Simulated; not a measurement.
```yaml
crystal:
  periodic: [false, false, false]
  atoms:
    - {symbol: C, position_ang: [-2.463175, -0.680984, 0.168199]}
    - {symbol: C, position_ang: [-2.464488, 0.379316, 0.541217]}
    - {symbol: C, position_ang: [-2.293457, 1.545414, -0.201687]}
    - {symbol: C, position_ang: [-2.415602, 1.026883, -1.691411]}
    - {symbol: C, position_ang: [-2.054521, -0.262519, -2.045977]}
    - {symbol: C, position_ang: [-2.272984, -1.287288, -0.965033]}
    - {symbol: C, position_ang: [-1.860179, -2.819136, -1.239701]}
    - {symbol: C, position_ang: [-0.442326, -2.793428, -1.282077]}
    - {symbol: C, position_ang: [0.477689, -2.609557, -0.042839]}
    - {symbol: C, position_ang: [2.104406, -3.039831, -0.422487]}
    - {symbol: C, position_ang: [2.950036, -2.516635, 0.958563]}
    - {symbol: C, position_ang: [3.297846, -1.055330, 0.626124]}
    - {symbol: C, position_ang: [2.380855, 0.008694, 0.494052]}
    - {symbol: C, position_ang: [1.981662, 0.412904, 1.846229]}
    - {symbol: C, position_ang: [0.882602, 1.666496, 1.779379]}
    - {symbol: C, position_ang: [0.434189, 2.610296, 0.374437]}
    - {symbol: C, position_ang: [1.541532, 1.865331, -0.786063]}
    - {symbol: C, position_ang: [1.863710, 0.451565, -0.695704]}
    - {symbol: C, position_ang: [-0.198165, 3.494256, 0.497817]}
    - {symbol: C, position_ang: [-1.561117, 3.594538, 0.988328]}
    - {symbol: C, position_ang: [-2.582102, 2.877264, 0.158953]}
    - {symbol: H, position_ang: [-2.469363, -1.378878, 1.274283]}
    - {symbol: H, position_ang: [-2.825834, 0.875525, 1.755481]}
    - {symbol: H, position_ang: [-2.000006, 1.964303, -2.382307]}
    - {symbol: H, position_ang: [-1.455395, -0.386274, -2.982315]}
    - {symbol: H, position_ang: [-2.711898, -3.084951, -2.213549]}
    - {symbol: H, position_ang: [-2.351450, -3.436415, -0.520443]}
    - {symbol: H, position_ang: [-0.174587, -2.375535, -2.642598]}
    - {symbol: H, position_ang: [-0.643351, -3.944338, -1.823605]}
    - {symbol: H, position_ang: [0.115089, -1.735813, -0.044838]}
    - {symbol: H, position_ang: [-0.038653, -3.049758, 0.652677]}
    - {symbol: H, position_ang: [2.308458, -2.692776, -1.249970]}
    - {symbol: H, position_ang: [1.989528, -4.169129, -0.341034]}
    - {symbol: H, position_ang: [2.306483, -2.726528, 1.879033]}
    - {symbol: H, position_ang: [3.711174, -3.071720, 0.788092]}
    - {symbol: H, position_ang: [4.168501, -1.070252, 1.402451]}
    - {symbol: H, position_ang: [4.097199, -1.127529, -0.222019]}
    - {symbol: H, position_ang: [2.258905, 0.134794, 2.698082]}
    - {symbol: H, position_ang: [0.434429, 2.140208, 2.562755]}
    - {symbol: H, position_ang: [1.150569, 2.455253, -1.467458]}
    - {symbol: H, position_ang: [2.753003, 0.184268, -1.620807]}
    - {symbol: H, position_ang: [0.402980, 4.481701, 1.032260]}
    - {symbol: H, position_ang: [-0.084564, 4.194674, -0.383613]}
    - {symbol: H, position_ang: [-1.643614, 4.604588, 1.429155]}
    - {symbol: H, position_ang: [-1.672009, 3.029104, 1.968304]}
    - {symbol: H, position_ang: [-3.499973, 2.942909, 0.465585]}
    - {symbol: H, position_ang: [-2.499856, 3.502817, -0.909280]}
basis:
  gaussian: {orbitals: aug-cc-pVDZ, fitting: {mean_field: def2-universal-jkfit}}
hamiltonian: {xc: {name: PBE0}, dispersion: d3bj}
scf: {omitted_lower_state_checks: [starts]}
output: {forces: true}
```

```sh
$ dft run in.yaml --threads 2 --pin off --events-out ev --progress --plain --max-ram 32768MiB --backend cuda --devices 0, --max-vram 18GiB
```

Output, abridged:

```
Functional definition: PBE0
2043 factors; integrals over basis functions are off by at most 2.9e-1 eV
mean field evaluation 1: about -22097.3916 eV, gradient 1.4e2 eV
mean field evaluation 2: about -21900.2392 eV, gradient 2.8e2 eV
mean field evaluation 4: about -22144.9947 eV, gradient 2.5e1 eV
mean field evaluation 8: about -22146.6836 eV, gradient 8.9e-1 eV
mean field evaluation 16: about -22146.6821 eV, gradient 1.5e-3 eV
mean field -22146.68209128 eV, -813.8755552942 hartree, gradient 5.0e-5 eV, S^2 0.000000; 0 other end points of the search recorded, 0 dependent functions left out
reference -22146.68223956 eV, -813.8755607436 hartree; 76, 76 occupied and 641, 641 virtual orbitals, 2043 factors
Total energy: -22148.26045822 eV, -813.9335592093 hartree
Atom 0 force    -0.649015   -25.262580     1.842629 eV/Å
Atom 1 force    -1.366904    28.359557    12.095323 eV/Å
Atom 2 force    -1.714412    -5.811904    -5.847825 eV/Å
Atom 3 force     4.400962     5.418743     1.519586 eV/Å
Atom 4 force    -0.495816    -1.450192     1.806056 eV/Å
Atom 5 force     1.779090    -1.198432    -7.244151 eV/Å
Atom 6 force    -7.042358     4.898940    -1.120360 eV/Å
Atom 7 force     2.067076    -6.144639    -7.983983 eV/Å
Atom 8 force     5.156291    -4.415542    -8.164335 eV/Å
Atom 9 force    -6.560225    -3.878756    13.923155 eV/Å
Atom 10 force    -8.221396     2.918073    -3.335440 eV/Å
Atom 11 force     6.713388    -4.061247     0.206286 eV/Å
Atom 12 force    -1.688566    -0.009527     5.929759 eV/Å
Atom 13 force    -7.733981     8.494831   -11.526633 eV/Å
Atom 14 force     3.266688    -2.458690    -5.796737 eV/Å
Atom 15 force    26.496041   -36.173812    -0.337521 eV/Å
Atom 16 force    -4.489589    -1.825007     6.590595 eV/Å
Atom 17 force     4.361981     4.198538    -3.624988 eV/Å
Atom 18 force   -15.609054    31.644729     1.978327 eV/Å
Atom 19 force    -1.630772    -1.158360     4.408683 eV/Å
Atom 20 force     5.391002     4.557546    -5.668206 eV/Å
Atom 21 force    -0.369063     0.652350    -3.337829 eV/Å
Atom 22 force     1.378664    -2.235399    -2.831407 eV/Å
Atom 23 force    -1.556430    -2.467592     1.051571 eV/Å
Atom 24 force    -1.158882    -0.501719     0.454487 eV/Å
Atom 25 force     3.414209     0.489406     1.990500 eV/Å
Atom 26 force     0.031216    -0.566570     1.372479 eV/Å
Atom 27 force    -0.016753    -0.286211     4.393807 eV/Å
Atom 28 force     2.487728     1.459126     1.532389 eV/Å
Atom 29 force    -0.648450     8.688861     1.500746 eV/Å
Atom 30 force    -2.153371    -3.558436     4.765041 eV/Å
Atom 31 force     2.667626     3.860627    -8.843028 eV/Å
Atom 32 force     0.515387     1.206492    -0.622193 eV/Å
Atom 33 force     1.063293     0.336522    -1.163906 eV/Å
Atom 34 force     6.083118    -3.862375     0.172699 eV/Å
Atom 35 force    -1.513366     1.904641    -0.217597 eV/Å
Atom 36 force    -1.753928     0.067744     0.375141 eV/Å
Atom 37 force     2.743796    -2.781749     7.406093 eV/Å
Atom 38 force    -1.083901     0.870123     3.178657 eV/Å
Atom 39 force    -0.767372     2.325975    -5.341541 eV/Å
Atom 40 force    -3.119329     0.346450     2.274126 eV/Å
Atom 41 force    -0.886016    -1.856534     0.119039 eV/Å
Atom 42 force    -0.931265    -0.467448    -0.767098 eV/Å
Atom 43 force    -1.142294     0.098081    -1.114796 eV/Å
Atom 44 force     0.800242     0.216516    -0.486324 eV/Å
Atom 45 force    -5.773716     0.822680     2.276303 eV/Å
Atom 46 force    -0.741573    -1.403830     2.212421 eV/Å
Dipole moment:     0.179679     0.085917     0.269674 e Å
Checks for a lower state left out: starts
```

Run time 9.6 s (2 threads of AMD EPYC 7R13 on a shared host and a share (18 GiB) of an NVIDIA H100 80GB HBM3), peak host memory 1.3 GiB.
